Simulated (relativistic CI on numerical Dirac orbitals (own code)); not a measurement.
# Radial parameters of Ts LXXII

Computed by Dirac-Coulomb-Breit CI, orbitals from a KLI potential per configuration, a model potential for QED, unscaled Slater integrals (own radial code, finite nucleus).

Slater integrals F^k, G^k are unscaled and averaged over j, outside the closed core [Ar] 3d10; ζ comes from projecting the Hamiltonian with its Breit term on Σ l·s of the shell.

- 4s²4p⁶4d⁹4f: ζ(4d) = 600010, F^2(4d,4f) = 443600, F^4(4d,4f) = 286610, G^1(4d,4f) = 422310, G^3(4d,4f) = 300150, G^5(4d,4f) = 223280, ζ(4f) = 137050 cm⁻¹; <r>(4d) = 0.226, <r^2>(4d) = 0.05867, <r>(4f) = 0.2066, <r^2>(4f) = 0.04812 (bohr units).
- 4s²4p⁵4d¹⁰4f: ζ(4p) = 6.1366e+06, F^2(4p,4f) = 456140, G^2(4p,4f) = 349800, G^4(4p,4f) = 259320, ζ(4f) = 136770 cm⁻¹; <r>(4p) = 0.2204, <r^2>(4p) = 0.05573, <r>(4f) = 0.2065, <r^2>(4f) = 0.04811 (bohr units).
- 4s²4p⁶4d⁹5s: ζ(4d) = 603720, G^2(4d,5s) = 88578 cm⁻¹; <r>(4d) = 0.2255, <r^2>(4d) = 0.05838, <r>(5s) = 0.351, <r^2>(5s) = 0.1383 (bohr units).

Averages of the first 10 configurations, taken without configuration mixing, which lowers the lowest level and can move excited configurations by several eV; other configurations of the list can lie among them:

```json
{"Configuration": "4s²4p⁶4d¹⁰", "Parity": "even", "States": "1", "Average energy above the lowest level (eV)": "0.2"}
{"Configuration": "4s²4p⁶4d⁹4f", "Parity": "odd", "States": "140", "Average energy above the lowest level (eV)": "527.7"}
{"Configuration": "4s²4p⁵4d¹⁰4f", "Parity": "even", "States": "84", "Average energy above the lowest level (eV)": "1408.5"}
{"Configuration": "4s²4p⁶4d⁹5s", "Parity": "even", "States": "20", "Average energy above the lowest level (eV)": "1407.7"}
{"Configuration": "4s4p⁶4d¹⁰4f", "Parity": "odd", "States": "28", "Average energy above the lowest level (eV)": "2423.9"}
{"Configuration": "4s²4p⁶4d⁹5p", "Parity": "odd", "States": "60", "Average energy above the lowest level (eV)": "1853.2"}
{"Configuration": "4s²4p⁶4d⁹5d", "Parity": "even", "States": "100", "Average energy above the lowest level (eV)": "2245.1"}
{"Configuration": "4s²4p⁵4d¹⁰5s", "Parity": "odd", "States": "12", "Average energy above the lowest level (eV)": "2290.6"}
{"Configuration": "4p⁶4d¹⁰4f²", "Parity": "even", "States": "91", "Average energy above the lowest level (eV)": "4853.4"}
{"Configuration": "4p⁶4d⁹4f³", "Parity": "odd", "States": "3640", "Average energy above the lowest level (eV)": "5382.3"}
```

Time and hardware: the calculation behind this took 1.6 s (wall time) on one thread of Intel Xeon 6975P-C (Granite Rapids). The host was shared with other jobs, which can slow a run.
